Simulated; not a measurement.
Yb IV, configuration [Kr] 4d10 4f13 5s2 5p5 6s1 (not the ground configuration). Calculated with a radial shooting solver on a logarithmic mesh with Libxc functionals: Dirac Kohn-Sham, RPBE, spin-unpolarised, spherical densities, point nucleus; open shells fill j = l - 1/2 first.

Spin-orbit splittings of the eigenvalues, e(l+1/2) - e(l-1/2), with zeta = 2 splitting/(2l+1) and mean radii in bohr:

shell  occ.  splitting (eV)  zeta (eV)  <r> j=l-1/2  <r> j=l+1/2
2p        6            1047      698.0      0.06872      0.07622
3p        6           222.2      148.2       0.2061       0.2201
3d       10           48.55      19.42       0.1935       0.1978
4p        6           50.35      33.57       0.4953       0.5275
4d       10           9.185      3.674       0.5523       0.5637
4f       13           1.407     0.4021       0.7167       0.7291
5p        5           6.928      4.618        1.302        1.395

Run time: the run behind this took 0.22 s of wall time on one thread (processor not recorded).
